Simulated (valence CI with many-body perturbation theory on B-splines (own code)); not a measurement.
The numbers below are computed, except where a source is named.
## Basis-set convergence for Db⁴⁰⁺

Method: valence CI with perturbative core correlation (CI+MBPT): five valence electrons over a frozen Dirac-Fock core [Kr] 4d10 4f14, radial functions for each j: 9 s, 9 p, 8 d, 6 f, 3 g, 1 h, with the one-electron correlation potential Σ1, the two-electron term Σ2, the three-electron term Σ3, Breit, model QED; selected CI, second order for the rest, scaled by the run's own slope (own B-spline code, finite nucleus).

No measured spectrum was set against this ion. As an estimate, large intervals hold to a few tenths of a per cent, small ones and those within an open d or f shell to about a per cent. The list stops below the first excitations out of the core. The start configuration was taken from a lighter ion of the sequence.

The reference run has the lowest level (5s^2 5p1/2^2 5p3/2) J=3/2 and an ionisation energy of 1519.33 eV. Its largest variational space holds 20000 state functions.

Levels are named by their leading jj configuration (3d3/2^4 stands for four electrons in 3d with j = 3/2), which in mixed levels can hold well under half, so a name can repeat and another be missing.

Changed runs:
A. basis 6 s, 6 p, 5 d, 3 f, 1 g
B. basis 5 s, 5 p, 4 d, 2 f

Excitation energies of the reference run in cm⁻¹, and shifts in cm⁻¹:

```tsv
Level	Reference	A	B
(5s^2 5p1/2^2 5d3/2) J=3/2	1180410	+78	+573
(5s^2 5p1/2 5p3/2^2) J=3/2	1344380	-226	-539
(5s^2 5p1/2 5p3/2^2) J=5/2	1377010	-97	-62
(5s^2 5p1/2 5p3/2^2) J=1/2	1420950	-11	+224
(5s^2 5p1/2^2 5d5/2) J=5/2	1465350	+114	+795
(5s 5p1/2^2 5p3/2^2) J=5/2	2121180	-232	-370
(5s 5p1/2^2 5p3/2^2) J=1/2	2215950	-53	+209
(5s 5p1/2^2 5p3/2^2) J=3/2	2223420	-68	+101
Ionisation energy (eV)	1519.33	-0.06	-0.17
```

Run times: 3 timed runs behind this took 46 to 74 s of wall time each, on one thread of Intel Xeon 6975P-C (Granite Rapids). The hosts were shared with other jobs, which can slow a run.
